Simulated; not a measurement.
Consider the redistribution: `C[S][Zn][CH3]` + `CC[Si]Br` → `C[S][Zn][Br]` + `CC[Si]C`.

Isolated molecules relaxed with PBE0-D4/def2-TZVP; ΔE leaves out vibrations. CBS: MP2 limit from def2 TZ/QZ plus the TZ coupled-cluster correction, frozen cores. DFT in def2-TZVPP. For Br outer-core shells are correlated without core-valence functions, which leaves a few kJ/mol of doubt a bond. Scalar relativity is left out up to krypton. Each species was taken in one conformer, which may not be the lowest.

| level | ΔE (kJ/mol) |
| --- | --- |
| BLYP-D4 | -3.3 |
| RPA@PBE/def2-TZVPP | -9.9 |

Problem. What does CCSD(T)/CBS give? (An estimate is asked.)

Solution. The calculation gave: -20.1 kJ/mol. The listed levels differ from it by 16.8, 10.2 kJ/mol.

Largest T1 diagnostic among the species: 0.013.

In def2-TZVPP, CCSD(T) changes the Hartree–Fock value by +33.3 kJ/mol (the triples alone add +5.5 kJ/mol) and MP2 changes it by +41.4 kJ/mol. From r2SCAN to r2SCAN0 (25 % exact exchange), in def2-TZVPP and without D4, ΔE moves by −7.8 kJ/mol. Leaving LDA and LC-ωPBE aside and taking each functional with its dispersion term where it has one, the values, not all of them listed here, spread over 22.9 kJ/mol, from BHLYP-D4 to PBE-D4.

CCSD(T)/CBS has its own doubt, a few kJ/mol and more with outer-core shells, so smaller differences from it don't rank the levels.

Wall-clock times of runs on species here (7 to 12 atoms): BLYP-D4/def2-TZVPP single point (4 runs), 0.95 to 2.2 s each; PBE0-D4/def2-TZVP vibrational analysis (4 runs), 59 s to 2.3 min each. They ran on 2 to 4 threads of various Arm Neoverse and Intel Xeon processors (where recorded). Some hosts were shared, and the program was a development build.
